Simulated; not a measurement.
Values are calculated unless marked as measured or tabulated.
Neutral nobelium inside a hard spherical wall (all orbitals vanish at R), configuration held at [Rn] 5f14 7s2 and not refilled when levels cross. Code: a radial shooting solver on a logarithmic mesh with Libxc functionals. Model: scalar-relativistic Kohn-Sham, PBEsol, spin-polarised, spherical densities, finite nucleus; Fermi nuclear charge, rms radius 5.9 fm (estimated from 0.836 A^(1/3) + 0.57 fm). Eigenvalues in eV for spin up, with the zero of energy where the potential of the charges vanishes at infinity; a dash marks a level that is unbound or too diffuse for the functional's potential to be trusted. A positive occupied level is held by the wall or, in an anion where self-interaction has pushed it up, behind a barrier. The pressure on the wall is -dE/dV.

| R (bohr) | E (hartree) | kinetic (hartree) | e(6s) | e(6p) | e(5f) | e(7s) | e(7p, empty) | e(6d, empty) | pressure (GPa) |
|---|---|---|---|---|---|---|---|---|---|
| free | -36533.2955 | 45139.822 | -63.750 | -25.715 | -5.852 | -4.144 | - | - | 0 |
| 12 | -36533.2953 | 45139.824 | -63.733 | -25.698 | -5.835 | -4.130 | -0.625 | -0.205 | 0.00283 |
| 7 | -36533.2678 | 45140.021 | -62.848 | -24.831 | -4.964 | -3.250 | 1.649 | 0.952 | 1.32 |
| 6 | -36533.2199 | 45140.283 | -62.017 | -24.030 | -4.143 | -2.158 | 3.898 | 2.021 | 4.98 |
| 5 | -36533.0808 | 45140.949 | -60.469 | -22.578 | -2.596 | 0.445 | 8.813 | 4.147 | 21.8 |
| 3 | -36530.2876 | 45153.418 | -47.276 | -9.718 | 11.752 | 34.236 | 60.405 | 24.440 | 1320 |
| 2.5 | -36525.7753 | 45172.257 | -34.451 | 4.892 | 26.417 | 74.703 | 113.86 | 46.302 | 5580 |

Timing: 7 timed runs behind this took 0.31 to 0.39 s of wall time each (median 0.35 s), on one thread of Arm Neoverse V2. The hosts were shared with other jobs.
